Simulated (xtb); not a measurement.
xtb input (GFN2-xTB):

```bash
xtb mol.xyz --gfn 2 --ohess tight --chrg -1 --uhf 0
```
mol.xyz:
```
9

O     -2.24519310     1.61747921    -0.73307320
C     -1.05984014     0.89669588    -0.38917171
C      0.17554893     1.70100700    -0.22337536
C      1.22009885     0.93845053     0.11806519
Se     0.67057497    -1.00237811     0.32140294
C     -1.00549546    -0.40362724    -0.19082054
H     -1.90350978     2.51348059    -0.81944235
H      2.25078407     1.16197202     0.27422593
H     -1.87597150    -1.11322559    -0.20793255
```

Output (the five-membered ring opens during the optimisation: the C4–Se5 bond breaks, so the bond lengths, frequencies and thermochemistry are those of the open-chain anion HC≡C–C(OH)=CH–Se⁻):

```
           -------------------------------------------------
          |                Calculation Setup                |
           -------------------------------------------------

           -------------------------------------------------
          |                 G F N 2 - x T B                 |
           -------------------------------------------------

        Reference                      10.1021/acs.jctc.8b01176
      * Hamiltonian:
        H0-scaling (s, p, d)           1.850000    2.230000    2.230000
        zeta-weighting                 0.500000
      * Dispersion:
        s8                             2.700000
        a1                             0.520000
        a2                             5.000000
        s9                             5.000000
      * Repulsion:
        kExp                           1.500000    1.000000
        rExp                           1.000000
      * Coulomb:
        alpha                          2.000000
        third order                    shell-resolved
        anisotropic                    true
        a3                             3.000000
        a5                             4.000000
        cn-shift                       1.200000
        cn-exp                         4.000000
        max-rad                        5.000000

          ...................................................
          :                      SETUP                      :
          :.................................................:
          :  # basis functions                  33          :
          :  # atomic orbitals                  32          :
          :  # shells                           16          :
          :  # electrons                        32          :
          :  max. iterations                   250          :
          :  Hamiltonian                  GFN2-xTB          :
          :  restarted?                      false          :
          :  GBSA solvation                  false          :
          :  PC potential                    false          :
          :  electronic temp.          300.0000000     K    :
          :  accuracy                    1.0000000          :
          :  -> integral cutoff          0.2500000E+02      :
          :  -> integral neglect         0.1000000E-07      :
          :  -> SCF convergence          0.1000000E-05 Eh   :
          :  -> wf. convergence          0.1000000E-03 e    :
          :  Broyden damping             0.4000000          :
          :  net charge                         -1          :
          :  unpaired electrons                  0          :
          ...................................................

 iter      E             dE          RMSdq      gap      omega  full diag
   1    -17.5770457 -0.175770E+02  0.626E+00    3.04       0.0  T
   2    -17.6105261 -0.334804E-01  0.405E+00    2.41       1.0  T
   3    -17.6026645  0.786165E-02  0.234E+00    3.08       1.0  T
   4    -17.6052959 -0.263141E-02  0.164E+00    2.51       1.0  T
   5    -17.6258890 -0.205931E-01  0.312E-01    2.71       1.0  T
   6    -17.6260305 -0.141467E-03  0.183E-01    2.72       1.0  T
[...]
     3   6 C        4   6 C                                       1.2041708
     2   6 C        6   6 C                                       1.3404293
     5  34 Se       6   6 C                                       1.8577998 (max)
     1   8 O        7   1 H                                       0.9624834 (min)
     4   6 C        8   1 H                                       1.0489555
     6   6 C        9   1 H                                       1.0826082

 * 4 distinct bonds (by element types)

   Z      Z             #   av. dist./Å        max./Å        min./Å
   1 H    6 C           2     1.0657818     1.0826082     1.0489555
   6 C    6 C           2     1.2723000     1.3404293     1.2041708
   1 H    8 O           1     0.9624834     0.9624834     0.9624834
   6 C   34 Se          1     1.8577998     1.8577998     1.8577998

           -------------------------------------------------
          |               Frequency Printout                |
           -------------------------------------------------
 projected vibrational frequencies (cm⁻¹)
eigval :       -0.00    -0.00     0.00     0.00     0.00     0.00
eigval :       91.55   194.36   214.41   215.65   240.81   329.48
eigval :      445.26   517.46   600.66   663.89   697.77   783.75
eigval :      847.83  1112.04  1148.26  1283.42  1601.79  2222.94
eigval :     3023.25  3384.96  3562.72
 reduced masses (amu)
   1: 30.12   2: 23.49   3: 23.26   4: 67.98   5: 66.08   6: 18.86   7: 25.76   8: 13.59
   9: 15.03  10:  5.56  11:  9.46  12: 30.67  13:  8.08  14: 11.12  15:  6.28  16:  6.18
  17: 13.37  18:  3.17  19: 12.96  20:  8.02  21:  2.56  22:  7.56  23: 11.67  24: 11.14
  25:  1.82  26:  2.45  27:  1.87
 IR intensities (km·mol⁻¹)
   1:  3.40   2:  1.91   3:  1.57   4: 10.11   5:  9.07   6:  1.30   7:  0.37   8:  6.55
   9:  1.65  10: 57.20  11: 81.84  12:  3.50  13:  6.12  14:  1.64  15: 13.49  16:  9.55
  17: 10.16  18:  6.47  19:151.91  20:263.77  21:122.61  22: 51.94  23: 71.91  24:126.37
  25: 70.82  26:  2.90  27:  9.97
 Raman intensities (Ä⁴*amu⁻¹)
   1:  0.00   2:  0.00   3:  0.00   4:  0.00   5:  0.00   6:  0.00   7:  0.00   8:  0.00
   9:  0.00  10:  0.00  11:  0.00  12:  0.00  13:  0.00  14:  0.00  15:  0.00  16:  0.00
  17:  0.00  18:  0.00  19:  0.00  20:  0.00  21:  0.00  22:  0.00  23:  0.00  24:  0.00
  25:  0.00  26:  0.00  27:  0.00
 output can be read by thermo (or use thermo option).
 writing <g98.out> molden fake output.
 recommended (thermochemical) frequency scaling factor: 1.0
           -------------------------------------------------
          |             Thermodynamic Functions             |
           -------------------------------------------------

cs  symmetry found (for desy threshold:  0.10E+00) used in thermo

          ...................................................
          :                      SETUP                      :
          :.................................................:
          :  # frequencies                          21      :
          :  # imaginary freq.                       0      :
          :  linear?                             false      :
          :  only rotor calc.                    false      :
          :  symmetry                               cs      :
          :  rotational number                       1      :
          :  scaling factor                  1.0000000      :
          :  rotor cutoff                   50.0000000 cm⁻¹ :
          :  imag. cutoff                  -20.0000000 cm⁻¹ :
          :.................................................:

    mode    ω/cm⁻¹     T·S(HO)/kcal·mol⁻¹    T·S(FR)/kcal·mol⁻¹   T·S(vib)
   ------------------------------------------------------------------------
       1     91.55    -1.08131 ( 91.83%)    -0.87721 (  8.17%)    -1.06463
       2    194.36    -0.65170 ( 99.56%)    -0.65427 (  0.44%)    -0.65171
       3    214.41    -0.59802 ( 99.71%)    -0.62519 (  0.29%)    -0.59810
       4    215.65    -0.59491 ( 99.71%)    -0.62349 (  0.29%)    -0.59500
Note: The following floating-point exceptions are signalling: IEEE_UNDERFLOW_FLAG IEEE_DENORMAL
normal termination of xtb
       5    240.81    -0.53574 ( 99.81%)    -0.59080 (  0.19%)    -0.53584
   ------------------------------------------------------------------------

   temp. (K)  partition function   enthalpy   heat capacity  entropy
                                   cal/mol     cal/K/mol   cal/K/mol   J/K/mol
 298.15  VIB   29.9                 2741.671     18.070     15.895
         ROT  0.365E+06              888.752      2.981     28.433
         INT  0.109E+08             3630.423     21.050     44.328
         TR   0.171E+28             1481.254      4.968     40.828
         TOT                        5111.6773    26.0186    85.1562   356.2934

       T/K    H(0)-H(T)+PV         H(T)/Eh          T*S/Eh         G(T)/Eh
   ------------------------------------------------------------------------
    298.15    0.814598E-02    0.609590E-01    0.404604E-01    0.204986E-01
   ------------------------------------------------------------------------

         :::::::::::::::::::::::::::::::::::::::::::::::::::::
         ::                  THERMODYNAMIC                  ::
         :::::::::::::::::::::::::::::::::::::::::::::::::::::
         :: total free energy         -17.460498819904 Eh   ::
         ::.................................................::
         :: total energy              -17.480997409215 Eh   ::
         :: zero point energy           0.052813052462 Eh   ::
         :: G(RRHO) w/o ZPVE           -0.032314463151 Eh   ::
         :: G(RRHO) contrib.            0.020498589311 Eh   ::
         :::::::::::::::::::::::::::::::::::::::::::::::::::::

optimized geometry written to: xtbopt.xyz

           -------------------------------------------------
          | TOTAL ENERGY              -17.480997409215 Eh   |
          | TOTAL ENTHALPY            -17.420038380395 Eh   |
          | TOTAL FREE ENERGY         -17.460498819904 Eh   |
          | GRADIENT NORM               0.000196581007 Eh/α |
          | HOMO-LUMO GAP               2.715159302123 eV   |
           -------------------------------------------------

------------------------------------------------------------------------
------------------------------------------------------------------------
 total:
 SCF:
 ANC optimizer:
 analytical hessian:
```
